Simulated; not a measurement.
Ionisation ladder of uranium, from U LXXXIX to U XCII. Each ion is in the ground configuration listed by NIST, and IE = E(next ion) - E(this ion), with E = 0 for the bare nucleus. All-electron calculation, Dirac Kohn-Sham, PBE, spin-unpolarised, spherical densities, point nucleus. Program: a radial shooting solver on a logarithmic mesh with Libxc functionals.

species   configuration  E (hartree)  IE, Delta-SCF (eV)  IE, NIST (eV)    kind  error (eV)
U LXXXIX       [He] 2s2  -12058.4058               32541          32400  theory      +141.3
U XC           [He] 2s1  -10862.5358               32945          32837  theory      +108.1
U XCI              [He]   -9651.8455              130515         129570  theory      +945.4
U XCII              1s1   -4855.4951              132125       131816.2  theory      +308.6

Reference values: NIST Atomic Spectra Database (exp. = measured, semi-emp. = semi-empirical, theory = theoretical value adopted there). Errors are taken from the NIST values before rounding. The ionisation energy per charge of the ion left behind rises most, in proportion, at U XCI ([He]), from 366.05 to 1434.2 eV. Spin polarisation and multiplet splitting are left out, so open shells lie too high by an amount that depends on their filling. Nuclear size, the Breit interaction and QED, all absent here, shift the 1s and 2s values of heavy ions.

Beside tabulated values, note that spin-unpolarised runs miss the spin-polarisation part of the exchange energy of open shells.

Run times: 4 timed runs behind this took 0.02 s of wall time each, on one thread (processor not recorded).
